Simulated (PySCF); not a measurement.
## How methods differ on the ionisation energy of Rn⁺

Rn⁺ [Xe] 4f14 5d10 6s2 6p5 (2P) → Rn²⁺ [Xe] 4f14 5d10 6s2 6p4 (3P), as a difference of total energies. All numbers are calculated (PySCF 2.14, the spin-free X2C one-electron Hamiltonian (Gaussian nucleus), in aug-cc-pwCVTZ-DK3 with one added diffuse shell each of s, d, f type (12s10p9d6f1g, 138 functions)). Correlated levels: valence: [Xe] 4f14 5d10 frozen; valence and next inner shell: [Kr] 4d10 4f14 frozen. The calculations carry no spin-orbit coupling.

Order these methods by the ionisation energy they give, lowest first.
A. PBE0
B. UHF
C. PBE
D. SCS-MP2 (valence and next inner shell)

B (18.837 eV), D (19.728 eV), C (19.825 eV), A (19.865 eV).

Spin-orbit coupling is strong in these open shells (close to jj coupling). The scalar numbers leave it out and a first-order estimate fails, so it can dominate the gap to the real levels.

For comparison: 18.99 ± 0.06 eV (theoretical estimate listed by NIST; NIST Atomic Spectra Database, ionization energies).
